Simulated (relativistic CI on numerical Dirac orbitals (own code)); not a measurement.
No³⁺: resonant inelastic scattering at the N4,5 edge

Computed with this model: Dirac-Coulomb-Breit CI, orbitals from a KLI potential per configuration, a model potential for QED, valence Slater integrals scaled by 0.8, Kramers-Heisenberg scattering through one core-hole configuration in a parametric crystal field; configurations [Rn] 5f13 → [Kr] 4d9 4f14 5s2 5p6 5d10 5f14 6s2 6p6; 80 K; core-hole width 3 eV; summed over polarisations. Incident energies are the highest absorption maxima for each field (at most a few, so the weaker spin-orbit partner edge can be absent), on the computed scale of the free ion. Intensities are in per cent of the strongest line above 0.02 eV; levels within 1 cm⁻¹ are merged; final levels count from the ground level, the first row holds all elastic scattering, lines under 0.4 are left out and each table stops after 24 rows. The scale of the Slater integrals is a model choice and moves the terms in proportion.

Field parameters in Wybourne normalisation; cubic f-shell fields have B⁴₄ = √(5/14) B⁴₀ and B⁶₄ = −√(7/2) B⁶₀. The field is a parameter set, without covalency.

S is read from ⟨S²⟩ = S(S + 1).

D3d, B20 = -720, B40 = 1280, B43 = -2010, B60 = -1290, B63 = -1030, B66 = 220 cm⁻¹:

```json
{"Final level (eV)": "0.000", "Degeneracy": "2", "Irrep": "Γ4", "S": "0.50", "1070.9 eV": "190.0"}
{"Final level (eV)": "0.061", "Degeneracy": "2", "Irrep": "Γ4", "S": "0.50", "1070.9 eV": "100.0"}
{"Final level (eV)": "0.070", "Degeneracy": "2", "Irrep": "Γ5+Γ6", "S": "0.50", "1070.9 eV": "50.6"}
{"Final level (eV)": "0.144", "Degeneracy": "2", "Irrep": "Γ4", "S": "0.50", "1070.9 eV": "29.8"}
{"Final level (eV)": "2.260", "Degeneracy": "2", "Irrep": "Γ4", "S": "0.50", "1070.9 eV": "8.6"}
{"Final level (eV)": "2.352", "Degeneracy": "2", "Irrep": "Γ5+Γ6", "S": "0.50", "1070.9 eV": "7.7"}
{"Final level (eV)": "2.358", "Degeneracy": "2", "Irrep": "Γ4", "S": "0.50", "1070.9 eV": "7.7"}
```

Oh, B40 = -3180, B60 = 570 cm⁻¹:

| Final level (eV) | Degeneracy | Irrep | S | 1070.9 eV |
| --- | --- | --- | --- | --- |
| 0.000 | 2 | Γ7 | 0.50 | 98.5 |
| 0.129 | 4 | Γ8 | 0.50 | 100.0 |
| 0.161 | 2 | Γ6 | 0.50 | 20.5 |
| 2.287 | 2 | Γ7 | 0.50 | 4.8 |
| 2.396 | 4 | Γ8 | 0.50 | 10.0 |

For the first field the strongest loss at the lowest incident energy is the level at 0.06 eV (S = 0.50, against 0.50 in the thermal ground state).
